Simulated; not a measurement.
Results of a calculation; reference values are marked as such.
How relativity changes the ionisation of the plutonium ion Pu+ ([Rn] 5f6 7s1) to Pu2+ ([Rn] 5f6). Spin-unpolarised spherical Kohn-Sham, BLYP, point nucleus unless stated (finite: rms radius 5.8948 fm), a radial shooting solver on a logarithmic mesh with Libxc functionals. A level marked "c x" has the speed of light scaled by that factor and shares open shells by 2j + 1; other Dirac levels either fill j = l - 1/2 first or share by 2j + 1.

level,E(Pu+) (hartree),E(Pu2+) (hartree),IE (eV),HOMO,<r> HOMO (bohr)
non-rel.,-27013.6888,-27013.3209,10.009,7s,4.344
scalar-rel.,-29572.1197,-29571.6849,11.832,5f,1.417
"scalar-rel., finite nucleus",-29550.2080,-29549.7738,11.816,5f,1.417
"Dirac, 2j+1 shares",-29693.1303,-29692.6953,11.838,5f7/2,1.454
"Dirac, low j first",-29693.2574,-29692.8241,11.791,5f5/2,1.409
"Dirac, 2j+1 shares, finite nucleus",-29670.7511,-29670.3166,11.822,5f7/2,1.453
"Dirac, c x 2",-27555.1549,-27554.7754,10.326,7s1/2,4.226
"Dirac, c x 5",-27096.2908,-27095.9213,10.056,7s1/2,4.326

NIST Atomic Spectra Database: 11.5 eV (semi-empirical). The relativistic part of the total energy of Pu+ is -2657 hartree (Dirac, 2j+1 shares, finite nucleus), 9.8 % of the non-relativistic value. Spin polarisation and multiplet splitting of open shells are left out at every level.

Beside tabulated values, note that relativity, absent from the non-relativistic runs, is large for the heavy elements, and spin-unpolarised runs miss the spin-polarisation part of the exchange energy of open shells, and scalar-relativistic runs lack spin-orbit coupling.

Cost: 16 timed runs behind this took 0.15 to 0.27 s of wall time each (median 0.24 s), on one thread (processor not recorded).
